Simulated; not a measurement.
The numbers below are computed, except where a source is named.
Polarisability of the berkelium ion Bk+, [Rn] 5f9 7s1, at imaginary frequency. Level of theory: scalar-relativistic Kohn-Sham, LDA (Slater exchange, Perdew-Wang correlation), spin-polarised, spherical densities, finite nucleus; open shells are filled with parallel spins first (spin-orbit coupling, left out, can overturn this in heavy ions); Fermi nuclear charge, rms radius 5.82 fm (estimated from 0.836 A^(1/3) + 0.57 fm) (a radial shooting solver on a logarithmic mesh with Libxc functionals). Response by self-consistent Sternheimer equations with the Hartree and adiabatic LDA kernel, the relativistic mass of each level held fixed and spin-orbit coupling left out.

w (hartree),alpha1(iw) (bohr^3)
0.00266,51.31
0.0143,51.02
0.0360,49.47
0.0697,45.14
0.118,37.35
0.186,27.89
0.280,19.63
0.413,13.75
0.605,9.789
0.892,6.919
1.35,4.623
2.12,2.767
3.59,1.397
6.94,0.5292
17.5,0.1177

Static values: alpha1 = 51.32 bohr^3 (7.605 angstrom^3; uncoupled 91.01). C6 = 467.6, triple-dipole C9 = 15770 atomic units. One-pole (London) frequency 4 C6 / (3 alpha1^2) = 0.237 hartree, against 0.321 for minus the highest occupied eigenvalue.

Cost: the run behind this took 4.4 s (wall time) on one thread (processor not recorded).
